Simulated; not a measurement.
Correlation energies from several functionals, in hartree. Species: Ac3+ [Rn]; Mn2+ [Ar] 3d5; Si3+ [Ne] 3s1; Mt4+ [Rn] 5f14 6d5; Fr+ [Rn]. All-electron calculation, non-relativistic Kohn-Sham, LDA (Slater exchange, Perdew-Wang correlation), spin-polarised, spherical densities, point nucleus. Program: a radial shooting solver on a logarithmic mesh with Libxc functionals. Every spin shell is full or empty, so the densities are truly spherical. Functionals are evaluated on that one density, not self-consistently.

\begin{tabular}{lrrrrr}
functional & Ac3+ & Mn2+ & Si3+ & Mt4+ & Fr+ \\ \hline
PW92 & -9.1866 & -1.9757 & -0.90792 & -11.601 & -9.0606 \\
PZ & -9.1978 & -1.9643 & -0.90487 & -11.611 & -9.0713 \\
Wigner & -4.6735 & -1.1260 & -0.54708 & -5.6435 & -4.6570 \\
Chachiyo & -9.0910 & -1.9374 & -0.89227 & -11.485 & -8.9642 \\
PBEsol & -6.0652 & -1.1567 & -0.47396 & -7.7932 & -5.9936 \\
PW91 & -5.8203 & -1.0974 & -0.44505 & -7.5012 & -5.7473 \\
AM05 & -8.6723 & -1.8129 & -0.81925 & -11.013 & -8.5489 \\
OP (B88) & -4.6598 & -0.99755 & -0.44268 & -5.8286 & -4.6094 \\
TPSS & -5.4224 & -1.0077 & -0.40134 & -7.0062 & -5.3577 \\
revTPSS & -5.4650 & -1.0250 & -0.41085 & -7.0501 & -5.4023 \\
r2SCAN & -5.4707 & -1.0088 & -0.40217 & -7.0541 & -5.4048 \\
B95 & -6.7837 & -1.1908 & -0.48015 & -8.8047 & -6.6692 \\
Tao-Mo & -5.3085 & -0.94690 & -0.36216 & -6.8917 & -5.2420 \\
\end{tabular}

Timing: 5 timed runs behind this took 0.1 to 0.29 s of wall time each (median 0.25 s), on one thread (processor not recorded).
